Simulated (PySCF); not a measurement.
Screening by computed properties: pick the candidate that meets the target.

Each SMILES stands for a single optimised conformer of the isolated species, non-relativistic unless stated; the electronic structure was computed with PySCF and density fitting.

Dipoles, sizes and rotational constants follow the conformer. The torsions of the flexible species, by atom-mapped SMILES:
- `[CH3:1][NH:2][C:3]([CH3:4])([CH3:5])[CH2:6][SiH2:7][SiH2:8][F:9]`: C1–N2–C3–C4 64°, N2–C3–C6–Si7 53°, C3–C6–Si7–Si8 -39°, C6–Si7–Si8–F9 -56°
- `[NH2:1][c:2]1[cH:3][cH:4][cH:5][n:6][c:7]1[O:8][SiH3:9]`: N6–C7–O8–Si9 1°, H–N1–C2–C3 25°, H–N1–C2–C3 165°
- `[CH3:1][NH:2][C:3]([CH3:4])([CH3:5])[SiH2:6][Si@@H:7]([CH3:8])[F:9]`: C1–N2–C3–C4 51°, N2–C3–Si6–Si7 -41°, C3–Si6–Si7–C8 84°
- `[F:1][Si@@H:2](/[CH:3]=[CH:4]/[SiH3:5])[P:6]([SiH3:7])[SiH3:8]`: F1–Si2–C3–C4 119°, F1–Si2–P6–Si7 56°
- `[CH3:1][C:2](=[O:3])[C@@H:4]1[C@H:5]([O:6][SiH3:7])[O:8][C@H:9]1[F:10]`: C1–C2–C4–C5 -76°, C4–C5–O6–Si7 -95°
- `[CH2:1]=[N:2][SiH2:3][O:4]/[C:5]([C:6]#[N:7])=[CH:8]/[CH3:9]`: C1–N2–Si3–O4 -127°, N2–Si3–O4–C5 55°, Si3–O4–C5–C6 4°
- `[CH3:1][CH2:2][SiH2:3][O:4][SiH2:5][O:6][SiH3:7]`: C1–C2–Si3–O4 49°, C2–Si3–O4–Si5 23°, Si3–O4–Si5–O6 21°, O4–Si5–O6–Si7 -2°

Question: Wanted: dipole moment below 2.7 D (PBE0/pcSseg-1) and smallest rotational constant below 0.73 GHz (GFN2-xTB), at GFN2-xTB geometries. Which candidate meets both?
A. `P([SiH3])([SiH3])[Si@@H](F)/C=C/[SiH3]`
B. `Nc1cccnc1O[SiH3]`
C. `CNC(C)(C)[SiH2][Si@@H](C)F`
D. `CNC(C)(C)C[SiH2][SiH2]F`

Answer: A. Computed values:
```csv
species,dipole moment,smallest rotational constant
P([SiH3])([SiH3])[Si@@H](F)/C=C/[SiH3],1.78 D,0.354 GHz
Nc1cccnc1O[SiH3],2.27 D,0.777 GHz
CNC(C)(C)C[SiH2][SiH2]F,3.11 D,0.686 GHz
CNC(C)(C)[SiH2][Si@@H](C)F,3.47 D,0.603 GHz
```

Question: Wanted: HOMO–LUMO gap below 5.9 eV (PBE0/pcSseg-1) and HOMO energy above -6.7 eV (PBE0/pcSseg-1), at GFN2-xTB geometries. Which candidate meets both?
A. `CC(=O)[C@@H]1[C@H](O[SiH3])O[C@H]1F`
B. `CC[SiH2]O[SiH2]O[SiH3]`
C. `CNC(C)(C)C[SiH2][SiH2]F`
D. `Nc1cccnc1O[SiH3]`
E. `N#C/C(=C\C)O[SiH2]N=C`
F. `CNC(C)(C)[SiH2][Si@@H](C)F`
G. `F[Si@H](P([SiH3])[SiH3])/C=C/[SiH3]`

Answer: D. Computed values:
| species | HOMO–LUMO gap | HOMO energy |
| --- | --- | --- |
| Nc1cccnc1O[SiH3] | 5.54 eV | -5.97 eV |
| N#C/C(=C\C)O[SiH2]N=C | 5.79 eV | -7.08 eV |
| F[Si@H](P([SiH3])[SiH3])/C=C/[SiH3] | 5.95 eV | -7.33 eV |
| CNC(C)(C)[SiH2][Si@@H](C)F | 6.41 eV | -6.58 eV |
| CNC(C)(C)C[SiH2][SiH2]F | 6.58 eV | -6.78 eV |
| CC(=O)[C@@H]1[C@H](O[SiH3])O[C@H]1F | 6.81 eV | -7.75 eV |
| CC[SiH2]O[SiH2]O[SiH3] | 8.38 eV | -8.15 eV |

Timing: 7 timed runs behind this (PBE0/pcSseg-1 NMR shielding; inputs of 17 to 25 atoms) took 65 s to 2 min of wall time each (median 86 s), on one thread of various Arm Neoverse and Intel Xeon processors. The hosts were shared, so the times are rough.
